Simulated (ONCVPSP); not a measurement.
**actinium (Ac): ONCV pseudisation with PBE, scalar-relativistic reference atom.**

ONCVPSP 4.0.1 input, shortened (lines: element, Z, core and valence counts, functional; n l f; lmax; l rc ep ncon nbas qcut; lloc lpopt rc5 dvloc0; l nproj debl; icmod fcfact rcfact), PBE, scalar-relativistic:

```
  Ac 89.00   12    4        4      upf
    1    0    2.00
    2    0    2.00
    2    1    6.00
    3    0    2.00
    3    1    6.00
    3    2   10.00
    4    0    2.00
    4    1    6.00
    4    2   10.00
    4    3   14.00
    5    0    2.00
    5    1    6.00
    5    2   10.00
    6    0    2.00
    6    1    6.00
    6    2    1.00
    3
    0    2.20    0.00    4    8    4.10
    1    3.30    0.00    4    8    5.10
    2    1.45    0.00    4    9   12.20
    3    2.85    0.42    5    9    4.20
    4    2    1.05    2.00
    0    1    2.30
    1    3    3.70
    2    2    3.40
    3    1    1.80
    3    3.75    1.65
```

In the p channel the program set the typed energies aside and used -1.194, 0.050, 3.750 Ha. In the f channel the program set the typed energies aside and used -0.446 Ha.

(1) Estimate the cutoffs (Ha) at which the residual kinetic energy of the hardest occupied pseudo-wave falls to 1 and 0.1 mHa per electron.

(2) Does the potential have ghost states?

(3) Which valence shell sets the plane-wave cutoff?

Answers

(1) 41 Ha and 48 Ha.

(2) Ghosts flagged at negative energy: s at -114.2 eV; GHOST(+) flagged for f at 31.1 eV, p at 103.5 eV. A true bound ghost makes a file unfit for plane-wave use.

(3) 5d: 41 Ha for 1 mHa per electron, against 34 Ha for 6d.

Its largest configuration-test error is +3.8 meV (5d10 6s2 6p6 6d0). 3 of 4 tests not solved or not reliable.

Time and hardware: the ONCVPSP run behind this took 4.4 s of wall time on one thread (processor not recorded).
